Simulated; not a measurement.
System: CaF2, charge 1, doublet. CaF2+ (parent SMILES [Ca]([F])[F], doublet).
B3LYP-D3(BJ)/def2-TZVP minimum from the program:
```xyz
3

Ca     0.7644     0.3191     0.2073
F     -0.9833     0.3939    -0.8880
F     -0.7154    -1.1029     0.4273
```
Charge +1, spin multiplicity 2.

Total energies in def2-SVP, 15 correlated electrons, 11 frozen orbitals. Radicals and triplets start from unrestricted determinants; spin-orbit coupling is neglected. Cores are frozen in correlated methods (noble-gas shells, and filled d and f shells in the p block). No relativity. The UHF reference of CaF2+ (parent SMILES [F][Ca][F], doublet) is spin-contaminated (<S^2> up to 0.05 over the pure value in the sets run). The determinant of CaF2+ (parent SMILES [F][Ca][F], doublet) is a saddle point of the SCF energy; a lower one exists, which strains HF and MP2. The spin of CaF2+ (parent SMILES [F][Ca][F], doublet) was assumed, and the determinant used is the one with the lowest CCSD energy found, not the lowest HF energy.

| method | program | energy (Eh) | minus CCSDT(Q) (mEh) |
|---|---|---|---|
| HF | unnamed code | -875.15725 | 402.18 |
| MP2 | unnamed code | -875.54099 | 18.44 |
| CCSD | unnamed code | -875.55075 | 8.68 |
| CCSD(T) | unnamed code | -875.55711 | 2.32 |
| CCSDT(Q) | unnamed code | -875.55943 | 0.00 |

Rough core times of the program's runs on a shared machine: CCSD(T) 30 s, CCSDT(Q) 5 min.
